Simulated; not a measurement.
`F[SiH](F)[SiH2]Cl` and `F[Si](F)(Cl)[SiH2]Cl` differ in one atom or group.

PBE0-D4/def2-TZVP geometries, multiplicity 1. Each molecule was computed in one conformer, which needn't be the lowest.

| property | `F[SiH](F)[SiH2]Cl` |
| --- | --- |
| HOMO energy (B3LYP/def2-TZVPP) / eV | -8.27 |
| HOMO–LUMO gap (PBE0/def2-TZVPP) / eV | 7.36 |
| size of the dipole moment (B3LYP/def2-TZVPP) / D | 1.20 |
| zero-point energy (PBE0-D4/def2-TZVP) / kJ/mol | 89.0 |
| size of the dipole moment (PBE/def2-TZVPP) / D | 1.09 |
| HOMO energy (PBE/def2-TZVPP) / eV | -7.20 |

Task: What does the change do to each property? (Estimate.)

Result: Computed: 
```csv
property,`F[Si](F)(Cl)[SiH2]Cl`,shift
HOMO energy (B3LYP/def2-TZVPP) / eV,-8.58,-0.31
HOMO–LUMO gap (PBE0/def2-TZVPP) / eV,7.63,0.27
size of the dipole moment (B3LYP/def2-TZVPP) / D,1.52,0.32
zero-point energy (PBE0-D4/def2-TZVP) / kJ/mol,72.1,-16.9
size of the dipole moment (PBE/def2-TZVPP) / D,1.40,0.31
HOMO energy (PBE/def2-TZVPP) / eV,-7.51,-0.31
```

With PBE0 the HOMO falls by 0.33 eV and the LUMO falls by 0.05 eV, so the gap widens by about 0.28 eV. PBE moves the HOMO by -0.31 eV and ωB97M-V by -0.33 eV. Dipoles are sizes alone; their direction can turn.

Positive LUMOs are unbound, so they and the gaps depend on the basis.

B3LYP here is the variant with VWN-RPA as its local correlation; programs differ in this.

Wall times of runs on species here (8 atoms): PBE0-D4/def2-TZVPP single point (2 runs), 2.8 to 4.1 s each; B97M-V/def2-TZVPP single point (2 runs), 8.5 to 9.5 s each; PBE0-D4/def2-TZVP relaxation (2 runs), 20 to 44 s each; PBE0-D4/def2-TZVP vibrational analysis (2 runs), 93 s to 2.3 min each. They ran on 4 threads of Arm Neoverse V1 or Arm Neoverse V2. The hosts were shared, and the program was a development build.
